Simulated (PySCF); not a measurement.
Constitutional and geometric isomers with formula C3H8Si. Gas-phase values, no solvent. One relaxed conformer stands for each flexible species; it need not be the lowest. Strings in code marks are SMILES.

Level of theory: PBE-D3(BJ)/def2-TZVP // PBE0-D3(BJ)/def2-TZVP (PySCF). 

| species | dipole moment (D) | LUMO (eV) | HOMO–LUMO gap (eV) |
|---|---|---|---|
| `CC(C)=[SiH2]` | 0.33 | -1.76 | ___ |
| `C/[SiH]=C/C` | 1.09 | -1.33 | 3.53 |
| `C/C=[SiH]\C` | ___ | -1.31 | 3.56 |
| `[SiH2]1[C@@H](C1)C` | ___ | ___ | 5.11 |
| `[Si](=C)(C)C` | 1.95 | -0.97 | 3.96 |
| `C[SiH]1CC1` | 0.80 | – | 5.58 |
| `[SiH3]C1CC1` | 1.01 | – | 7.12 |
| `C1C[SiH2]C1` | ___ | -0.37 | 6.23 |

Question: Some entries are withheld; supply them.

Answer: 
- `CC(C)=[SiH2]`, HOMO–LUMO gap (eV): 3.20
- `C/C=[SiH]\C`, dipole moment (D): 1.19
- `[SiH2]1[C@@H](C1)C`, dipole moment (D): 0.35
- `[SiH2]1[C@@H](C1)C`, LUMO (eV): -0.49
- `C1C[SiH2]C1`, dipole moment (D): 0.63
